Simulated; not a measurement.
Results of a calculation; reference values are marked as such.
The mendelevium ion Md4+, 97 electrons, occupied as [Rn] 5f11 (the NIST ground configuration).

Code: a radial shooting solver on a logarithmic mesh with Libxc functionals. Model: Dirac Kohn-Sham, PBE, spin-unpolarised, spherical densities, finite nucleus; open shells are shared between the two j in proportion to 2j + 1; Fermi nuclear charge, rms radius 5.89 fm (estimated from 0.836 A^(1/3) + 0.57 fm).

Energy parts (eV):
total: -974379.88
kinetic: 1263179.11
electron-nucleus: -2575988.15
Hartree: 353946.31
exchange-correlation: -15517.16

Orbitals (lengths in bohr, moments of r in powers of bohr; <r^-3> diverges for s and p1/2; r(max) is where P^2 peaks):
orbital     occ.  eigenvalue (eV)   <1/r>  <r^-3>    r(max)       <r^4>
1s1/2          2        -145813.0   146.4       -  0.006779   1.174e-07
2s1/2          2        -28289.46   37.89       -   0.04183  0.00001510
2p1/2          2        -27416.21   37.99       -   0.02891   8.325e-06
2p3/2          4        -21258.08   25.42   49880   0.03909  0.00001881
3s1/2          2        -7381.652   13.61       -    0.1188   0.0005366
3p1/2          2        -6971.362   13.55       -    0.1092   0.0004450
3p3/2          4        -5518.204   10.21   12900    0.1292   0.0008031
3d3/2          4        -4872.444   10.11    2318   0.09855   0.0004956
3d5/2          6        -4595.449   9.509    1678    0.1037   0.0005824
4s1/2          2        -2012.708   5.839       -    0.2633     0.01041
4p1/2          2        -1820.251   5.737       -    0.2583     0.01031
4p3/2          4        -1423.977   4.594    3585    0.2959     0.01735
4d3/2          4        -1120.364   4.422   616.9    0.2824     0.01725
4d5/2          6        -1050.417   4.209   433.0    0.2927     0.01976
4f5/2          6        -650.3750   3.974   112.9    0.2437     0.01814
4f7/2          8        -630.8252   3.894   104.2    0.2481     0.01934
5s1/2          2        -500.9194   2.657       -    0.5345      0.1675
5p1/2          2        -420.6511   2.547       -    0.5445      0.1919
5p3/2          4        -316.9478   2.109   932.5    0.6188      0.3266
5d3/2          4        -199.2729   1.892   138.6    0.6530      0.4925
5d5/2          6        -183.8979   1.807   95.37    0.6760      0.5738
5f5/2    4.71429         -53.6941   1.334   14.49    0.7873       2.539
5f7/2    6.28571         -51.3009   1.298   13.02    0.8031       2.850
6s1/2          2        -107.1490   1.126       -     1.110       3.707
6p1/2          2         -82.1859   1.014       -     1.193       5.523
6p3/2          4         -64.3962  0.8344   151.8     1.391       10.46

The highest occupied level is 5f7/2 at -51.301 eV. For comparison, the ionisation energy in NIST's Atomic Spectra Database is 54 eV (theoretical). In exact Kohn-Sham theory the highest level is minus the ionisation energy, but local and semilocal functionals leave it too shallow, through self-interaction and a potential that decays too fast; potentials with the right tail come closer.

Beside tabulated values, note that spin-unpolarised runs miss the spin-polarisation part of the exchange energy of open shells.

The run behind this took 0.25 s on one thread (processor not recorded).
